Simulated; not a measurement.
Results of a calculation; reference values are marked as such.
Fm2+, 98 electrons, occupied as [Rn] 5f12.

Code: a radial shooting solver on a logarithmic mesh with Libxc functionals. Model: scalar-relativistic Kohn-Sham, SCAN, spin-polarised, spherical densities, finite nucleus; open shells are filled with parallel spins first (spin-orbit coupling, left out, can overturn this in heavy ions); meta-GGA in the generalised Kohn-Sham scheme; Fermi nuclear charge, rms radius 5.89 fm (estimated from 0.836 A^(1/3) + 0.57 fm).

Energy parts (hartree):
| part | energy |
|---|---|
| total | -34697.1759 |
| kinetic | 42396.5579 |
| electron-nucleus | -89254.4493 |
| Hartree | 12712.2557 |
| exchange-correlation | -551.5402 |

Orbitals (lengths in bohr, moments of r in powers of bohr; r(max) is where P^2 peaks; r(90%) holds 90 % of the orbital's charge):
| orbital | occ. | eigenvalue (hartree) | <r> | r(max) | r(90%) |
|---|---|---|---|---|---|
| 1s up | 1 | -5244.855 | 0.01200 | 0.006917 | 0.0224 |
| 1s down | 1 | -5244.855 | 0.01200 | 0.006917 | 0.0224 |
| 2s up | 1 | -1015.393 | 0.05030 | 0.04222 | 0.0789 |
| 2s down | 1 | -1015.392 | 0.05030 | 0.04222 | 0.0789 |
| 2p up | 3 | -816.1239 | 0.04810 | 0.03707 | 0.0789 |
| 2p down | 3 | -816.1232 | 0.04810 | 0.03707 | 0.0789 |
| 3s up | 1 | -264.0387 | 0.1300 | 0.1202 | 0.191 |
| 3s down | 1 | -264.0298 | 0.1300 | 0.1202 | 0.191 |
| 3p up | 3 | -209.5968 | 0.1363 | 0.1252 | 0.204 |
| 3p down | 3 | -209.5864 | 0.1363 | 0.1251 | 0.204 |
| 3d up | 5 | -168.1824 | 0.1247 | 0.1030 | 0.193 |
| 3d down | 5 | -168.1727 | 0.1247 | 0.1030 | 0.193 |
| 4s up | 1 | -71.11172 | 0.2793 | 0.2669 | 0.399 |
| 4s down | 1 | -71.10437 | 0.2793 | 0.2669 | 0.399 |
| 4p up | 3 | -53.34465 | 0.3044 | 0.2891 | 0.439 |
| 4p down | 3 | -53.33839 | 0.3044 | 0.2891 | 0.439 |
| 4d up | 5 | -37.48992 | 0.3148 | 0.2917 | 0.464 |
| 4d down | 5 | -37.48219 | 0.3147 | 0.2917 | 0.464 |
| 4f up | 7 | -21.50704 | 0.3048 | 0.2499 | 0.467 |
| 4f down | 7 | -21.49441 | 0.3048 | 0.2499 | 0.467 |
| 5s up | 1 | -16.75984 | 0.5679 | 0.5434 | 0.799 |
| 5s down | 1 | -16.71927 | 0.5674 | 0.5431 | 0.798 |
| 5p up | 3 | -11.09091 | 0.6428 | 0.6091 | 0.911 |
| 5p down | 3 | -11.03958 | 0.6425 | 0.6086 | 0.911 |
| 5d up | 5 | -5.65478 | 0.7416 | 0.6775 | 1.08 |
| 5d down | 5 | -5.60064 | 0.7420 | 0.6768 | 1.08 |
| 5f up | 7 | -0.74691 | 1.101 | 0.8255 | 1.77 |
| 5f down | 5 | -0.70290 | 1.114 | 0.8284 | 1.80 |
| 6s up | 1 | -2.74316 | 1.261 | 1.145 | 1.80 |
| 6s down | 1 | -2.72049 | 1.261 | 1.143 | 1.80 |
| 6p up | 3 | -1.47783 | 1.601 | 1.398 | 2.32 |
| 6p down | 3 | -1.45462 | 1.606 | 1.400 | 2.33 |

The highest occupied level is 5f down at -19.127 eV. The spin density at the nucleus is -40.00 e/bohr^3 (1s 0.00, 2s -2.52, 3s -11.02, 4s 11.54, 5s -47.19, 6s 9.19). The density falls to 0.001 e/bohr^3 at r = 3.49 bohr. For comparison, the ionisation energy in NIST's Atomic Spectra Database is 23.2 eV (semi-empirical). In exact Kohn-Sham theory the highest level is minus the ionisation energy, but local and semilocal functionals leave it too shallow, through self-interaction and a potential that decays too fast; potentials with the right tail come closer. Spin moment in Bohr magnetons: 2. Summed over all electrons, <r^2> = 52.63 bohr^2, which gives a Langevin (diamagnetic) susceptibility term of -41.7 x 10^-6 cm^3/mol.

Empty levels of this run are not shown, since the potential may be unsettled where no density lies.

The calculation behind this needed 0.39 s of wall time on one thread (processor not recorded).
